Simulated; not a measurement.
Reaction (cleavage of the Si–Sb bond): `[CH3][Sb]([NH2])[SiH3]` + `CN[SiH2]O` → `CN([SiH3])[SiH2]O` + `[CH3][SbH][NH2]`

Isolated molecules relaxed with PBE0-D4/def2-TZVP; ΔE leaves out vibrations. CBS: MP2 limit from def2 TZ/QZ plus the TZ coupled-cluster correction, frozen cores. DFT in def2-TZVPP. B3LYP here is the variant with VWN-RPA as its local correlation; programs differ in this. def2 core potentials past Kr. For Sb outer-core shells are correlated without core-valence functions, which leaves a few kJ/mol of doubt a bond. Each species was taken in one conformer, which may not be the lowest.

```json
{"level": "PBE-D4", "ΔE (kJ/mol)": "-6.4", "difference from CCSD(T)/CBS": "15.4"}
{"level": "r2SCAN-D4", "ΔE (kJ/mol)": "-18.1", "difference from CCSD(T)/CBS": "3.7"}
{"level": "PBE0-D4", "ΔE (kJ/mol)": "-11.9", "difference from CCSD(T)/CBS": "9.9"}
{"level": "B3LYP-D4", "ΔE (kJ/mol)": "-20.9", "difference from CCSD(T)/CBS": "0.9"}
{"level": "ωB97X-V", "ΔE (kJ/mol)": "-24.7", "difference from CCSD(T)/CBS": "-2.9"}
{"level": "ωB97M-V", "ΔE (kJ/mol)": "-26.0", "difference from CCSD(T)/CBS": "-4.2"}
{"level": "B2PLYP", "ΔE (kJ/mol)": "-23.1", "difference from CCSD(T)/CBS": "-1.3"}
{"level": "PBE", "ΔE (kJ/mol)": "-4.6", "difference from CCSD(T)/CBS": "17.2"}
{"level": "r2SCAN", "ΔE (kJ/mol)": "-17.6", "difference from CCSD(T)/CBS": "4.2"}
{"level": "PBE0", "ΔE (kJ/mol)": "-10.6", "difference from CCSD(T)/CBS": "11.2"}
{"level": "B3LYP", "ΔE (kJ/mol)": "-18.1", "difference from CCSD(T)/CBS": "3.7"}
{"level": "HF/def2-TZVPP", "ΔE (kJ/mol)": "-34.7", "difference from CCSD(T)/CBS": "-12.9"}
{"level": "MP2/def2-TZVPP", "ΔE (kJ/mol)": "-27.8", "difference from CCSD(T)/CBS": "-6.0"}
{"level": "SCS-MP2/def2-TZVPP", "ΔE (kJ/mol)": "-31.3", "difference from CCSD(T)/CBS": "-9.5"}
{"level": "CCSD/def2-TZVPP", "ΔE (kJ/mol)": "-28.7", "difference from CCSD(T)/CBS": "-6.9"}
{"level": "CCSD(T)/def2-TZVPP", "ΔE (kJ/mol)": "-27.2", "difference from CCSD(T)/CBS": "-5.4"}
{"level": "HF/def2-QZVPP", "ΔE (kJ/mol)": "-36.0", "difference from CCSD(T)/CBS": "-14.2"}
{"level": "MP2/def2-QZVPP", "ΔE (kJ/mol)": "-25.1", "difference from CCSD(T)/CBS": "-3.3"}
{"level": "SCS-MP2/def2-QZVPP", "ΔE (kJ/mol)": "-28.8", "difference from CCSD(T)/CBS": "-7.0"}
{"level": "HF/CBS(def2)", "ΔE (kJ/mol)": "-36.2", "difference from CCSD(T)/CBS": "-14.4"}
{"level": "MP2/CBS(def2)", "ΔE (kJ/mol)": "-22.4", "difference from CCSD(T)/CBS": "-0.6"}
{"level": "CCSD/CBS(def2)", "ΔE (kJ/mol)": "-23.3", "difference from CCSD(T)/CBS": "-1.5"}
{"level": "CCSD(T)/CBS", "ΔE (kJ/mol)": "-21.8", "difference from CCSD(T)/CBS": "0"}
```

Largest T1 diagnostic among the species: 0.013.

From PBE to PBE0 (25 % exact exchange), in def2-TZVPP and without D4, ΔE moves by −6.0 kJ/mol. In def2-TZVPP, CCSD(T) changes the Hartree–Fock value by +7.5 kJ/mol (the triples alone add +1.6 kJ/mol) and MP2 changes it by +6.9 kJ/mol.

CCSD(T)/CBS has its own doubt, a few kJ/mol and more with outer-core shells, so smaller differences from it don't rank the levels.

Wall-clock times of runs on species here (9 to 14 atoms): PBE-D4/def2-TZVPP single point (4 runs), 2.7 to 7 s each on 2 to 4 threads, plus one NVIDIA H100 GPU for one of the runs; B3LYP-D4/def2-TZVPP single point (4 runs), 4.7 to 10 s each on 2 to 4 threads, plus one NVIDIA H100 GPU for one of the runs; wB97X-V/def2-TZVPP single point (4 runs), 9 to 10 s each on 2 to 4 threads, plus one NVIDIA H100 GPU for one of the runs; wB97M-V/def2-TZVPP single point (4 runs), 11 to 14 s each on 2 to 4 threads, plus one NVIDIA H100 GPU for one of the runs; PBE0-D4/def2-TZVP relaxation (4 runs), 32 s to 1.9 min each on 2 to 4 threads, plus one NVIDIA H100 GPU for one of the runs; CCSD(T)/def2-TZVPP single point (4 runs), 11 s to 5.7 min each on 2 to 4 threads, plus one NVIDIA H100 GPU for one of the runs. They ran on various AMD EPYC and Arm Neoverse processors. The hosts and some GPUs were shared, and the program was a development build.
